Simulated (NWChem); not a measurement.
# C₂H₇FOSi; SMILES F[C@@H](CO)[SiH3]

```xyz
12

O     -0.1101     1.9748    -0.2101
C     -1.0223     0.9685     0.1350
C     -0.4784    -0.3321    -0.4273
F     -1.2638    -1.3696     0.0492
Si     1.3487    -0.6332     0.0684
H     -0.3675     2.7949     0.2206
H     -1.1232     0.8435     1.2314
H     -2.0365     1.1584    -0.2698
H     -0.5579    -0.3202    -1.5301
H      1.5176    -0.3346     1.5225
H      1.6503    -2.0764    -0.1707
H      2.2842     0.1973    -0.7418
```
Atoms are numbered in this order, from 1.

Results from NWChem. Pople sets run with spherical d functions. Geometry: optimised at PBE0/def2-SVP. Not confirmed as a minimum by frequencies. Field at 589 nm.

**Question.** Estimate the computed values for B3LYP/6-31G*. Quantities: isotropic polarisability (bohr³); anisotropy (bohr³).

**Answer.** 
- isotropic polarisability (bohr³): 49.0
- anisotropy (bohr³): 10.1
